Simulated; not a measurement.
Reactions of `BOC(C)[SiH3]`.

Isolated molecules relaxed with PBE0-D4/def2-TZVP; ΔE leaves out vibrations. CCSD(T)/CBS is the MP2 limit (def2-TZVPP, def2-QZVPP) plus CCSD(T) − MP2 in def2-TZVPP, frozen cores. This one scheme is used for every species. Functionals use def2-TZVPP. Triplets are unrestricted, without spin–orbit coupling. Each species was taken in one conformer, which may not be the lowest. Close contacts that the SMILES don't draw, and that count in the energies: Al···F 1.99 Å in `F[CH](F)[AlH][SiH3]`.

```csv
reaction,PBE0-D4 (kcal/mol),ωB97M-V (kcal/mol),PBE-D4 (kcal/mol),CCSD(T)/CBS(def2) (kcal/mol)
`BOC(C)[SiH3]` + `F[CH](F)[AlH][SiH3]` → `F[CH]([SiH3])[AlH][SiH3]` + `BOC(C)F`,-8.8,-7.3,-6.7,-7.3
`BOC(C)[SiH3]` + H₂ → `BOC[SiH3]` + CH₄,-14.2,-14.1,-13.5,-13.6
`BOC(C)[SiH3]` + fluoromethane → `C[SiH3]` + `BOC(C)F`,-17.9,-18.4,-16.9,-17.4
`BOC(C)[SiH3]` → `BOC[SiH3]` + `[CH2]` (triplet),105.8,107.0,107.8,106.7
`BOC(C)[SiH3]` + `O[Si]1(O)CO1` → `O[Si]1(O[SiH3])CO1` + `BOCC`,-27.7,-29.1,-25.8,-29.7
`BOC(C)[SiH3]` + `NC(N)(F)F` → `NC(F)(F)N[SiH3]` + `BOCC`,-14.9,-15.9,-13.9,-15.9
`BOC(C)[SiH3]` + `C=N[SiH2]N` → `C=N[SiH2]N[SiH3]` + `BOCC`,-17.3,-17.9,-15.9,-18.3
`BOC(C)[SiH3]` + `S[SiH2]Cl` → `[SiH3]S[SiH2]Cl` + `BOCC`,-20.8,-19.9,-19.9,-20.4
```

Largest T1 diagnostic: 0.014, for `F[CH](F)[AlH][SiH3]`.

Wall times of runs on species here: CCSD(T)/def2-TZVPP single point (19 runs), 0.1 s to 7.7 min each. They ran on 2 to 4 threads of various AMD EPYC, Arm Neoverse and Intel Xeon processors (where recorded), plus one NVIDIA H100 GPU for one of the runs. Some shared hosts and GPUs; development build.
